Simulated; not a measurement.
Input:

Input:
```yaml
crystal:
  periodic: [false, false, false]
  atoms:
    - {symbol: Ge, position_ang: [-0.00516926, 0.00502527, 0.57294344]}
    - {symbol: Cl, position_ang: [1.21986904, 1.42802193, -0.54084538]}
    - {symbol: Cl, position_ang: [-1.21013866, -1.43748127, -0.53763638]}
basis:
  gaussian:
    orbitals: def2-TZVP
magnetization: {spin_polarized: true, initial_magnetization: 2}
correlation: {method: mp2, electrons: outside_noble_gas}
relax: {f_tol: 0.003, max_steps: 100}
```

Task: Which total energy does the run end on?

Result: -2994.84812 Eh (MP2/def2-TZVP). The basis has 122 functions.

This is an excited triplet: at this geometry the singlet lies 2.40 eV lower at RI-MP2/CBS(def2-TZVPPD,def2-QZVPPD)+[CCSD(T)-MP2]/def2-TZVPPD.
